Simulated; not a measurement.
Reactions of C2H9SbSi (`[CH3][Sb]([CH3])[SiH3]`).

Isolated molecules relaxed with PBE0-D4/def2-TZVP; ΔE leaves out vibrations. CCSD(T)/CBS is the MP2 limit (def2-TZVPP, def2-QZVPP) plus CCSD(T) − MP2 in def2-TZVPP, frozen cores. This one scheme is used for every species. DFT in def2-TZVPP. Triplets are unrestricted, without spin–orbit coupling. def2 core potentials past Kr. For As, Ga, Sb, Se outer-core shells are correlated without core-valence functions, which leaves a few kJ/mol of doubt a bond. Scalar relativity is left out up to krypton. Each species was taken in one conformer, which may not be the lowest.

```tsv
reaction	MP2/CBS(def2) (kJ/mol)	B2PLYP (kJ/mol)	PBE0-D4 (kJ/mol)	ωB97X-V (kJ/mol)	CCSD(T)/CBS(def2) (kJ/mol)
`[CH3][Sb]([CH3])[SiH3]` + `[CH3][Al]([OH])[OH]` → `[CH3][Al]([OH])[O][SiH3]` + `[CH3][SbH][CH3]`	-73	-85	-65	-81	-76
`[CH3][Sb]([CH3])[SiH3]` + `C[AsH]C` → `C[As](C)[SiH3]` + `[CH3][SbH][CH3]`	9	6	6	5	7
`[CH3][Sb]([CH3])[SiH3]` → `[CH2]` (triplet) + `[CH3][SbH][SiH3]`	477	444	450	462	459
`[CH3][Sb]([CH3])[SiH3]` + `B[S][AlH2]` → `[AlH2][S][SiH3]` + `[BH2][Sb]([CH3])[CH3]`	51	52	55	51	50
`[CH3][Sb]([CH3])[SiH3]` + H₂S → `[CH3][Sb]([CH3])[SH]` + SiH₄	-35	-34	-26	-31	-31
`[CH3][Sb]([CH3])[SiH3]` + `[SiH3]C[SeH]` → `[SiH3]C[Se][SiH3]` + `[CH3][SbH][CH3]`	-25	-26	-22	-26	-24
`[CH3][Sb]([CH3])[SiH3]` + H₂O → `[CH3][Sb]([CH3])[OH]` + SiH₄	17	4	25	5	14
`[CH3][Sb]([CH3])[SiH3]` + `[OH][AlH][CH2]F` → `F[CH2][AlH][O][SiH3]` + `[CH3][SbH][CH3]`	-69	-80	-60	-77	-71
`[CH3][Sb]([CH3])[SiH3]` + `[AlH3]` → `[AlH2][SiH3]` + `[CH3][SbH][CH3]`	41	24	22	23	29
`[CH3][Sb]([CH3])[SiH3]` + `[CH3][Ga]([NH2])[OH]` → `[CH3][Sb]([NH2])[SiH3]` + `[CH3][Ga]([CH3])[OH]`	53	45	44	45	49
```

Largest T1 diagnostic: 0.014, for `[BH2][Sb]([CH3])[CH3]`.

Wall-clock times of runs on species here (3 to 13 atoms): PBE0-D4/def2-TZVPP single point (25 runs), 0.2 to 6.5 s each; wB97X-V/def2-TZVPP single point (25 runs), 0.45 to 18 s each; PBE0-D4/def2-TZVP relaxation (25 runs), 0.6 s to 2.1 min each; PBE0-D4/def2-TZVP vibrational analysis (19 runs), 0.8 s to 6.4 min each. They ran on 2 to 4 threads of various AMD EPYC, Arm Neoverse and Intel Xeon processors (where recorded). Some hosts were shared, so the times are rough. The program was a development build.
